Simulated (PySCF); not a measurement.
Structure from 2D NMR

Compound of formula C₆H₉NO₂Si. Correlations simulated from computed shifts and the bond graph:

HSQC (one-bond C–H):
```tsv
δH	δC
9.62	187.9
7.55	166.1
3.59	50.8
3.02	33.6
```

COSY cross peaks (H two or three bonds apart, from the bond graph; peaks can be absent where the dihedral angle is near 90°):
```tsv
δH	δH
7.55	3.02
4.35	3.02
```

HMBC (two and three bonds, from the bond graph):
```tsv
δH	δC
9.62	199.6, 50.1, 33.6
7.55	50.8, 50.1, 33.6
4.35	166.1, 50.1, 33.6
3.59	166.1
3.02	199.6, 187.9, 166.1, 50.1
```

Carbons without hydrogens: δ 199.6, 50.1.

Rapidly exchanging positions averaged, in vacuum, one computed conformer, no relativistic terms. GFN2-xTB structure; NMR shieldings at PBE0/pcSseg-1/GIAO; PySCF.

References, each an isolated molecule treated in the same way: TMS for ¹H, ¹³C.

Exchangeable hydrogens are left out of these lists.

Assemble the structure.

Results:

`C/N=C/[C@@H]([SiH3])C(=C=O)C=O`.

Atoms are numbered as in `[CH3:1]/[N:2]=[CH:3]/[C@@H:4]([SiH3:5])[C:6](=[C:7]=[O:8])[CH:9]=[O:10]`. Each H is labelled by its parent atom.

- δC 199.6 is C7, a central carbon of a ketene.
- δC 187.9 is C9, an aldehyde carbonyl carbon (δH 9.62).
- δC 166.1 is C3, a C=N carbon (δH 7.55).
- δC 50.8 is C1, a methyl carbon bonded to N (δH 3.59).
- δC 50.1 is C6, a terminal carbon of a ketene.
- δC 33.6 is C4, an allylic sp3 CH bonded to Si (δH 3.02).
- HMBC from δH 9.62 reaches the proton-free carbons C7, C6.
- HMBC from δH 7.55 reaches the proton-free carbon C6.
- HMBC from δH 4.35 reaches the proton-free carbon C6.
- HMBC from δH 3.02 reaches the proton-free carbons C7, C6.
- COSY links 7.55–3.02, 4.35–3.02.

The data come from this structure; uniqueness wasn't tested.

Shifts are as computed. Against solution values, carbons near 30 ppm lie about +3 ppm off and those near 130 ppm about +5 ppm. Of 1211 compounds with measured shifts, 218 miss one by over three times the rms of a fit or turn the order of signals round; such compounds aren't used in these exercises.

Timing: the PBE0/pcSseg-1 NMR shielding run behind this (19 atoms in its input) took 89 s of wall time on one thread of Intel Xeon Platinum 8259CL, with a peak memory of 1.1 GiB. The host was shared with other jobs, which can slow a run.
